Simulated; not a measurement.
Family: H-ended Ge [110] rods of face-fused adamantane cages. Gas-phase values, no solvent. Each species was relaxed from one start; no search for lower structures was made at this level.

These are PBE0-D3(BJ)/def2-SVP // PBE-D3(BJ)/def2-SVP values and carry that method's errors.

```tsv
species	LUMO (eV)	dipole moment (D)	HOMO–LUMO gap (eV)
Ge10H16 rod of 1 cage	-0.72	0.00	6.85
Ge14H20 rod of 2 cages	[?]	0.00	[?]
Ge18H24 rod of 3 cages	[?]	0.06	5.69
```

Question: What belongs in the gaps?

Answer: 
- Ge14H20 rod of 2 cages, LUMO (eV): -0.83
- Ge14H20 rod of 2 cages, HOMO–LUMO gap (eV): 6.22
- Ge18H24 rod of 3 cages, LUMO (eV): -1.14
